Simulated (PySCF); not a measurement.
CH3BO, charge -1, doublet, geometry from GFN2-xTB (a state made from the parent by changing its charge; the spin is typed, not shown lowest) (in this run its highest filled SCF level lies above zero, so its values depend strongly on the basis, on diffuse functions most of all); B3LYP/6-31+G*, TDA (PySCF).

PySCF was given this input:
```python
from pyscf import gto, scf, dft, tdscf

mol = gto.M(
    atom='''
B    -1.256358   -0.060090   -0.395462
H    -1.871407   -0.515317    0.554062
H    -1.831841    0.928966   -0.820393
H    -1.133779   -0.901339   -1.274900
O     1.265941   -0.171068    0.276942
C     0.165215    0.359448    0.217168
''',
    basis='6-31+g*',
    charge=-1,
    spin=1,
    verbose=4,
)

mf = dft.UKS(mol)
mf.xc = 'b3lyp'
mf.kernel()
td = mf.TDA()
td.nstates = 5
td.kernel()
td.analyze()
```

### Question
What does PySCF print? Leave out banner, timings and long lists.

### Answer

```
PySCF version 2.14.0

[INPUT] verbose = 4
[INPUT] num. atoms = 6
[INPUT] num. electrons = 23
[INPUT] charge = -1
[INPUT] spin (= nelec alpha-beta = 2S) = 1
[INPUT] symmetry False subgroup None
[INPUT] Mole.unit = angstrom
[INPUT] Symbol           X                Y                Z      unit          X                Y                Z       unit  Magmom
[INPUT]  1 B     -1.256358000000  -0.060090000000  -0.395462000000 AA   -2.374172534406  -0.113553642825  -0.747314872673 Bohr   0.0
[INPUT]  2 H     -1.871407000000  -0.515317000000   0.554062000000 AA   -3.536446697594  -0.973807997332   1.047025436029 Bohr   0.0
[INPUT]  3 H     -1.831841000000   0.928966000000  -0.820393000000 AA   -3.461677793749   1.755491319033  -1.550318084510 Bohr   0.0
[INPUT]  4 H     -1.133779000000  -0.901339000000  -1.274900000000 AA   -2.142531795783  -1.703283855389  -2.409211836208 Bohr   0.0
[INPUT]  5 O      1.265941000000  -0.171068000000   0.276942000000 AA    2.392281779858  -0.323271668677   0.523344532389 Bohr   0.0
[INPUT]  6 C      0.165215000000   0.359448000000   0.217168000000 AA    0.312211101670   0.679258276023   0.410388043020 Bohr   0.0

nuclear repulsion = 54.1854506240525
number of shells = 30
number of NR pGTOs = 105
number of NR cGTOs = 60
basis = 6-31+g*
ecp = {}

******** <class 'pyscf.dft.uks.UKS'> ********
method = UKS
initial guess = minao
damping factor = 0
level_shift factor = 0
DIIS = <class 'pyscf.scf.diis.CDIIS'>
diis_start_cycle = 1
diis_space = 8
diis_damp = 0
SCF conv_tol = 1e-09
SCF conv_tol_grad = None
SCF max_cycles = 50
direct_scf = True
direct_scf_tol = 1e-13
number electrons alpha = 12  beta = 11
XC library pyscf.dft.libxc version 7.1.2
    S. Lehtola, C. Steigemann, M. J. T. Oliveira, and M. A. L. Marques,  SoftwareX 7, 1–5 (2018)
XC functionals = b3lyp
    P. J. Stephens, F. J. Devlin, C. F. Chabalowski, and M. J. Frisch,  J. Phys. Chem. 98, 11623 (1994)
radial grids:
    Treutler-Ahlrichs [JCP 102, 346 (1995); DOI:10.1063/1.469408] (M4) radial grids

becke partition: Becke, JCP 88, 2547 (1988); DOI:10.1063/1.454033
pruning grids: <function nwchem_prune>
grids dens level: 3
symmetrized grids: False
atomic radii adjust function: <function treutler_atomic_radii_adjust>
small_rho_cutoff = 0
Set gradient conv threshold to 3.16228e-05
tot grids = 71672
init E= -139.962407998835

cycle= 1 E= -139.868816505843  delta_E= 0.0936  |g|= 0.481  |ddm|= 1.62
cycle= 2 E= -139.487159515642  delta_E= 0.382  |g|= 1.08  |ddm|= 8.19
cycle= 3 E= -139.967250499066  delta_E= -0.48  |g|= 0.165  |ddm|= 7.35
cycle= 4 E= -139.982790861973  delta_E= -0.0155  |g|= 0.0326  |ddm|= 0.41
cycle= 5 E= -139.983433418198  delta_E= -0.000643  |g|= 0.00698  |ddm|= 0.0524
cycle= 6 E= -139.983459647356  delta_E= -2.62e-05  |g|= 0.00306  |ddm|= 0.0408
cycle= 7 E= -139.983464896083  delta_E= -5.25e-06  |g|= 0.000664  |ddm|= 0.00421
cycle= 8 E= -139.98346536266  delta_E= -4.67e-07  |g|= 0.000209  |ddm|= 0.00767
cycle= 9 E= -139.983465411462  delta_E= -4.88e-08  |g|= 5.32e-05  |ddm|= 0.000566
cycle= 10 E= -139.98346541814  delta_E= -6.68e-09  |g|= 2.09e-05  |ddm|= 0.000164
cycle= 11 E= -139.983465419028  delta_E= -8.88e-10  |g|= 8.46e-06  |ddm|= 6.53e-05
Extra cycle  E= -139.983465419149  delta_E= -1.21e-10  |g|= 7.75e-06  |ddm|= 3.57e-05
converged SCF energy = -139.983465419149  <S^2> = 0.7528702  2S+1 = 2.0028681

******** <class 'pyscf.tdscf.uks.TDA'> for <class 'pyscf.dft.uks.UKS'> ********
nstates = 5
deg_eia_thresh = 1.000e-03
wfnsym = None
conv_tol = 1e-05
eigh lindep = 1e-12
eigh level_shift = 0
eigh max_cycle = 100

Excitation energies (eV)
[1.53375805 2.26654113 2.87162598 3.03439291 3.06904714]

** Excitation energies and oscillator strengths **
Excited State   1:      1.53376 eV    808.37 nm  f=0.0006
      12a ->   13a     -0.13842
      12a ->   14a      0.91714
      12a ->   17a      0.33024
      12a ->   20a     -0.14206
Excited State   2:      2.26654 eV    547.02 nm  f=0.0118
      12a ->   13a     -0.97279
      12a ->   14a     -0.13846
      12a ->   15a      0.14057
Excited State   3:      2.87163 eV    431.76 nm  f=0.0584
      12a ->   13a      0.14298
      12a ->   15a      0.98554
Excited State   4:      3.03439 eV    408.60 nm  f=0.0385
      12a ->   14a      0.30057
      12a ->   16a     -0.57721
      12a ->   17a     -0.75631
Excited State   5:      3.06905 eV    403.98 nm  f=0.0426
      12a ->   14a      0.14819
      12a ->   16a      0.80667
      12a ->   17a     -0.56050

** Transition electric dipole moments (AU) **
state          X           Y           Z        Dip. S.      Osc.
  1        -0.0163     -0.0928      0.0904      0.0170      0.0006
  2        -0.1335     -0.3549     -0.2637      0.2133      0.0118
  3        -0.5798     -0.5585     -0.4267      0.8302      0.0584
  4         0.2205      0.0411     -0.6837      0.5178      0.0385
  5        -0.0773      0.7403      0.1145      0.5671      0.0426

** Transition velocity dipole moments (imaginary part, AU) **
state          X           Y           Z        Dip. S.      Osc.
  1         0.0033      0.0068     -0.0140      0.0003      0.0030
  2        -0.0247     -0.0336     -0.0243      0.0023      0.0187
  3        -0.0427     -0.0401     -0.0328      0.0045      0.0285
  4         0.0218     -0.0084     -0.0501      0.0031      0.0183
  5        -0.0189      0.0543      0.0167      0.0036      0.0212

** Transition magnetic dipole moments (imaginary part, AU) **
state          X           Y           Z
  1        -0.8205      0.3603     -0.0659
  2         0.0816      0.0464     -0.0994
  3         0.0010      0.0057      0.0071
  4         0.0419     -0.0857      0.0082
  5         0.0571      0.0138     -0.0968
```
